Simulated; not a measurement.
Reactions of F₃HOSi, SMILES `O[Si](F)(F)F`.

Gas-phase electronic energies from the program, PBE0-D4/def2-TZVP geometries. CCSD(T)/CBS adds triple-zeta CCSD(T) − MP2 to the extrapolated MP2 energy (def2 sets, frozen cores). This one scheme is used for every species, atoms too. DFT in def2-TZVPP. B3LYP here is the variant with VWN-RPA as its local correlation; programs differ in this. No spin–orbit coupling; open shells (•) take unrestricted orbitals. Spin–orbit coupling would lower the free atoms: a little for F, O, Si. For Ge outer-core shells are correlated without core-valence functions, so the limit isn't a true one: a few kJ/mol of doubt a bond, and 10 to 20 or more in all where bonds break to atoms. Scalar relativity is left out up to krypton. One conformer a species, not always the lowest.

```json
{"reaction": "`O[Si](F)(F)F` + H–F → `F[Si](F)(F)F` + H₂O", "r2SCAN-D4 (kJ/mol)": "-33", "B3LYP-D4 (kJ/mol)": "-31", "PBE-D4 (kJ/mol)": "-30", "MP2/CBS(def2) (kJ/mol)": "-32", "CCSD(T)/CBS(def2) (kJ/mol)": "-33"}
{"reaction": "`O[Si](F)(F)F` + `[NH2][GeH2][CH2]Cl` → `O[Si](F)(F)CCl` + `[NH2][GeH2][F]`", "r2SCAN-D4 (kJ/mol)": "54", "B3LYP-D4 (kJ/mol)": "51", "PBE-D4 (kJ/mol)": "47", "MP2/CBS(def2) (kJ/mol)": "66", "CCSD(T)/CBS(def2) (kJ/mol)": "63"}
{"reaction": "`O[Si](F)(F)F` → 3 F• + H• + O• + Si•", "r2SCAN-D4 (kJ/mol)": "2729", "B3LYP-D4 (kJ/mol)": "2688", "PBE-D4 (kJ/mol)": "2750", "MP2/CBS(def2) (kJ/mol)": "2889", "CCSD(T)/CBS(def2) (kJ/mol)": "2755"}
{"reaction": "`O[Si](F)(F)F` + `O[SiH2]CC[SiH3]` → `O[SiH2]C[Si](O)(F)F` + `FC[SiH3]`", "r2SCAN-D4 (kJ/mol)": "168", "B3LYP-D4 (kJ/mol)": "163", "PBE-D4 (kJ/mol)": "155", "MP2/CBS(def2) (kJ/mol)": "188", "CCSD(T)/CBS(def2) (kJ/mol)": "178"}
{"reaction": "`O[Si](F)(F)F` + NH₃ → `N[Si](F)(F)F` + H₂O", "r2SCAN-D4 (kJ/mol)": "42", "B3LYP-D4 (kJ/mol)": "39", "PBE-D4 (kJ/mol)": "36", "MP2/CBS(def2) (kJ/mol)": "38", "CCSD(T)/CBS(def2) (kJ/mol)": "39"}
{"reaction": "`O[Si](F)(F)F` + `N[SiH](O)F` → `O[SiH](F)N[Si](O)(F)F` + H–F", "r2SCAN-D4 (kJ/mol)": "70", "B3LYP-D4 (kJ/mol)": "65", "PBE-D4 (kJ/mol)": "61", "MP2/CBS(def2) (kJ/mol)": "65", "CCSD(T)/CBS(def2) (kJ/mol)": "66"}
{"reaction": "`O[Si](F)(F)F` + H₂ → `O[SiH](F)F` + H–F", "r2SCAN-D4 (kJ/mol)": "137", "B3LYP-D4 (kJ/mol)": "127", "PBE-D4 (kJ/mol)": "119", "MP2/CBS(def2) (kJ/mol)": "129", "CCSD(T)/CBS(def2) (kJ/mol)": "127"}
{"reaction": "`O[Si](F)(F)F` → `OF` + `F[Si]F`", "r2SCAN-D4 (kJ/mol)": "841", "B3LYP-D4 (kJ/mol)": "805", "PBE-D4 (kJ/mol)": "771", "MP2/CBS(def2) (kJ/mol)": "885", "CCSD(T)/CBS(def2) (kJ/mol)": "843"}
{"reaction": "`O[Si](F)(F)F` → F• + `O[Si](F)F`•", "r2SCAN-D4 (kJ/mol)": "677", "B3LYP-D4 (kJ/mol)": "674", "PBE-D4 (kJ/mol)": "677", "MP2/CBS(def2) (kJ/mol)": "733", "CCSD(T)/CBS(def2) (kJ/mol)": "705"}
{"reaction": "`O[Si](F)(F)F` + `C[SiH](O)O` → `O[SiH](O)[Si](F)(F)F` + CH₃OH", "r2SCAN-D4 (kJ/mol)": "248", "B3LYP-D4 (kJ/mol)": "233", "PBE-D4 (kJ/mol)": "217", "MP2/CBS(def2) (kJ/mol)": "263", "CCSD(T)/CBS(def2) (kJ/mol)": "250"}
```

Largest T1 diagnostic: 0.015, for `F[Si]F`.

Wall times of runs on species here (2 to 15 atoms): PBE-D4/def2-TZVPP single point (22 runs), 0.1 to 5.5 s each on 2 to 4 threads, plus one NVIDIA H100 GPU for 4 of the runs; PBE0-D4/def2-TZVPP single point (22 runs), 0.05 to 6.5 s each on 2 to 4 threads, plus one NVIDIA H100 GPU for 4 of the runs; B3LYP-D4/def2-TZVPP single point (22 runs), 0.1 to 8.5 s each on 2 to 4 threads, plus one NVIDIA H100 GPU for 4 of the runs; CCSD(T)/def2-TZVPP single point (22 runs), 0.1 s to 3.4 min each on 2 to 4 threads, plus one NVIDIA H100 GPU for 7 of the runs; PBE0-D4/def2-TZVP relaxation (22 runs), 0.15 s to 3.3 min each on 2 to 4 threads, plus one NVIDIA H100 GPU for 4 of the runs; PBE0-D4/def2-TZVP vibrational analysis (18 runs), 0.15 s to 2.8 min each on 2 to 4 threads, plus one NVIDIA H100 GPU for one of the runs. They ran on various AMD EPYC and Arm Neoverse processors (where recorded). Some hosts and some GPUs were shared, and the program was a development build.
